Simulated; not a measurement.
# C3H8OZn: structure from calculated spectroscopic constants

These gas-phase data were calculated for one isomer of C3H8OZn at B3LYP/6-31G* (harmonic, unscaled wavenumbers; equilibrium rotational constants with average atomic masses):

| Item | Value |
| --- | --- |
| rotational constants | 7.871, 1.753, 1.513 GHz |
| all wavenumbers above 1500 cm⁻¹ | 3789, 3113, 3089, 3078, 3049, 3033, 3023, 3014, 1539, 1527, 1519 |

Candidates:

(1) `CC(C)[O][ZnH]`, a singlet
(2) `CC[CH2][Zn][OH]`, a singlet
(3) `CCC[O][ZnH]`, a singlet

Q: Which candidate do the data belong to?

A: Candidate (2). The band at 3789 cm⁻¹ lies where the O–H stretch is expected; (1), (3) have no mode between 3300 and 4000 cm⁻¹.

The same quantities for all candidates:

```
     rotational constants (GHz)                                             wavenumbers above 1500 cm⁻¹  E above the lowest, B3LYP/6-31G* (kcal/mol)
(1)         6.523, 1.869, 1.674  3128, 3115, 3100, 3084, 3034, 3008, 2994, 1942, 1534, 1522, 1513, 1508                                          9.6
(2)         7.871, 1.753, 1.513        3789, 3113, 3089, 3078, 3049, 3033, 3023, 3014, 1539, 1527, 1519                                          0.0
(3)          5.777, 2.08, 1.611  3123, 3087, 3067, 3041, 3021, 3009, 2957, 1945, 1543, 1533, 1524, 1505                                         12.7
```

Each candidate is one conformer. Programs: an electronic-structure code.

Cost: 6 timed runs behind this (inputs of 13 atoms) took 59 s to 4 min of wall time each (median 2.9 min), on 2 threads of Arm Neoverse V1. Launch command: `dft run input.yaml --threads 2 --pin off --max-ram 4350MiB --events-out events.jsonl --progress --plain --runs-dir runs`. The hosts were shared, so the times are rough. The program was a development build.
